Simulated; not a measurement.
Pt(nbd)Cl2 (C7H8Cl2Pt). The state is a triplet with charge 0. Geometry PBE-D4/def2-SVP; atoms count from 1.

```xyz
18

Pt   -1.627    0.558    1.187
C    -0.363   -1.461   -0.238
C    -0.755   -0.572   -1.194
C     0.296    0.543   -1.230
C     1.575   -0.289   -0.915
C     0.947   -0.934    0.357
C     0.552    0.357    1.120
C     0.143    1.285    0.123
H    -0.902   -2.354    0.105
H    -1.678   -0.593   -1.788
H     0.297    1.189   -2.125
H     1.823   -1.028   -1.704
H     2.462    0.339   -0.694
H     1.551   -1.656    0.933
H     0.950    0.608    2.114
H     0.168    2.382    0.208
Cl   -1.847    2.241    2.842
Cl   -3.591   -0.616    0.900
```

In the def2 sets Pt takes a core potential; there is no spin–orbit coupling. At PBE0-D4/def2-TZVP a singlet of charge 0 lies 2.36 eV below the triplet, each at its own geometry.

Question: Estimate the Mulliken populations from the PBE0/def2-TZVP orbitals of the program.

Answer: 
```csv
atom,charge (e),spin (α − β),d electrons
Pt1,0.62,1.05,8.40
C2,-0.22,0.06,–
C3,-0.22,0.06,–
C4,0.15,0.00,–
C5,-0.26,0.00,–
C6,0.15,0.00,–
C7,-0.33,0.07,–
C8,-0.33,0.07,–
H9,0.16,0.00,–
H10,0.16,0.00,–
H11,0.14,0.00,–
H12,0.12,0.01,–
H13,0.12,0.00,–
H14,0.14,0.00,–
H15,0.17,0.00,–
H16,0.17,0.00,–
Cl17,-0.37,0.41,–
Cl18,-0.38,0.28,–
```
Mulliken values depend strongly on the basis.

Question: Where does the spin sit?

Answer: Summed by element: Pt 1.05, C 0.26, H 0.00, Cl 0.70, of 2 unpaired in all. Largest on single atoms: Pt1 1.05, Cl17 0.41, Cl18 0.28.

Question: And the Mayer bond orders between heavy atoms (over 0.3)?

Answer: Pt1–C7 0.58 (2.19 Å); Pt1–C8 0.58 (2.19 Å); Pt1–Cl17 0.85 (2.37 Å); Pt1–Cl18 0.88 (2.31 Å); C2–C3 1.73 (1.36 Å); C2–C6 0.92 (1.53 Å); C3–C4 0.92 (1.53 Å); C4–C5 0.98 (1.56 Å); C4–C8 0.92 (1.55 Å); C5–C6 0.98 (1.56 Å); C6–C7 0.92 (1.55 Å); C7–C8 1.30 (1.42 Å).
